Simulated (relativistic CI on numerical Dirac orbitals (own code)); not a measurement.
Calculated at this level of theory: Dirac-Coulomb-Breit CI, KLI orbitals optimised for each configuration, a model potential for QED, unscaled Slater integrals (own radial code, finite nucleus).

The strongest absorption lines from the ground level of an ion, among the configurations computed and to levels below about 45800 eV (vacuum wavelength in Å, gf): 0.2720 (0.021), 0.2760 (0.023), 0.2967 (0.046), 0.3063 (0.06), 0.3690 (0.12), 0.4073 (0.27), 1.1394 (0.58), 39.427 (0.0057).

Problem. Which ion is it?
A. Ds¹⁰⁷⁺
B. Ds¹⁰⁹⁺
C. Ds¹⁰⁵⁺
D. Md⁹⁸⁺

Solution. A. Ds¹⁰⁷⁺ has 3 electrons and the ground level 2s 2S_1/2; the strongest line goes to 2p 2P°_3/2. The pattern of lines fixes the number of electrons, and along that sequence the line energies rise steadily with the charge (about as its square where n changes within one kind of shell, about linearly where n is kept but much faster in heavy ions where fine structure, which grows about as Z⁴, sets the gap, and irregularly where shells cross), which fixes Z. Configurations outside the model, such as inner-shell arrays, can give stronger lines. At this charge energies of transitions that change n are usually good to better than 1 %, and those within a shell (Δn = 0) to a few per cent.

Run time: the run behind this took 0.57 s of wall time on one thread (processor not recorded).
